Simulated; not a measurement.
An input meant for Ti(NCO)4 (TiC₄N₄O₄) (charge 0, singlet).

```yaml
crystal:
  periodic: [false, false, false]
  atoms:
    - {symbol: Ti, position_ang: [-0.004324, -0.002279, -0.005742]}
    - {symbol: N, position_ang: [-0.007027, -0.000755, 1.868598]}
    - {symbol: C, position_ang: [0.001016, -0.006847, 3.091338]}
    - {symbol: O, position_ang: [0.007857, -0.012299, 4.270095]}
    - {symbol: N, position_ang: [1.764247, -0.000241, -0.626572]}
    - {symbol: C, position_ang: [2.921399, 0.003000, -1.021765]}
    - {symbol: O, position_ang: [4.036682, 0.005988, -1.403452]}
    - {symbol: N, position_ang: [-0.888300, 1.527077, -0.632731]}
    - {symbol: C, position_ang: [-1.447677, 2.535670, -1.038959]}
    - {symbol: O, position_ang: [-1.988681, 3.506874, -1.430931]}
    - {symbol: N, position_ang: [-0.884829, -1.534567, -0.630479]}
    - {symbol: C, position_ang: [-1.472580, -2.530516, -1.027729]}
    - {symbol: O, position_ang: [-2.037794, -3.491084, -1.411672]}
basis:
  gaussian: {orbitals: def2-TZVPP, fitting: {mean_field: def2-universal-jkfit}, nuclear_model: gaussian}
total_charge: 1
magnetization: {spin_polarized: true, initial_magnetization: 2}
hamiltonian: {xc: {name: HF}}
correlation: {method: mp2, electrons: all}
scf: {omitted_lower_state_checks: [starts]}
```

```sh
$ dft run in.yaml --threads 2 --pin off --events-out ev --progress --plain --max-ram 22528MiB --backend cuda --devices 0, --max-vram 18GiB
```

Shortened log:

```
Error: a molecule whose nuclei and cores have a total charge of 106 cannot have a net charge of 1 together with 2 unpaired electrons
```

In this input the number of unpaired electrons doesn't fit the electron count. The program refused the input.

The calculation behind this (13 atoms in its input) lasted 0.06 s of wall time on one NVIDIA H100 GPU, with 2 threads of AMD EPYC 7R13. The host and GPU were shared, so the time is rough. The program was a development build.
